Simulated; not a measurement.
Values are calculated unless marked as measured or tabulated.
All-electron atom: Ar2+ in [Ne] 3s1 3p4 4p1 (not the ground configuration). Level of theory: Dirac Kohn-Sham, BLYP, spin-unpolarised, spherical densities, finite nucleus; open shells are shared between the two j in proportion to 2j + 1; Fermi nuclear charge, rms radius 3.4274 fm (a radial shooting solver on a logarithmic mesh with Libxc functionals).

Radial electron density D(r) = 4 pi r^2 rho(r):

r (bohr)  D(r) (e/bohr)
0.006228          1.559
0.007078          1.949
0.008109          2.459
0.009291          3.086
0.01056           3.800
0.0121            4.708
0.01375           5.718
0.01575           6.968
0.01805           8.404
0.02051           9.916
0.0235            11.67
0.02692           13.52
0.0306            15.29
0.03506           17.10
0.03985           18.62
0.04565           19.90
0.0523            20.71
0.05944           20.92
0.0681            20.54
0.0774            19.63
0.08868           18.26
0.1016            16.73
0.1155            15.47
0.1323            14.69
0.1516            14.73
0.1723            15.59
0.1974            17.19
0.2243            18.94
0.257             20.43
0.2944            20.94
0.3346            20.16
0.3834            17.92
0.4392            14.62
0.4992            11.16
0.5719            7.842
0.65              5.595
0.7447            4.349
0.8532            4.085
0.9697            4.301
1.111             4.501
1.263             4.331
1.447             3.692
1.657             2.756
1.884             1.863
2.158             1.123
2.473            0.6797
2.81             0.4880
3.22             0.4121
3.659            0.3665
4.192            0.2939
4.803            0.1987
5.459            0.1140
6.254           0.05050
7.165           0.01730
8.144          0.004874
9.33          0.0009362
10.6          0.0001439

D(r) has 3 maxima, at r = 0.0585, 0.290, 1.13 bohr, and minima at 0.141, 0.840 bohr, inside which lie 2.18, 10.46 electrons.

Timing: the calculation behind this took 0.11 s of wall time on one thread (processor not recorded).
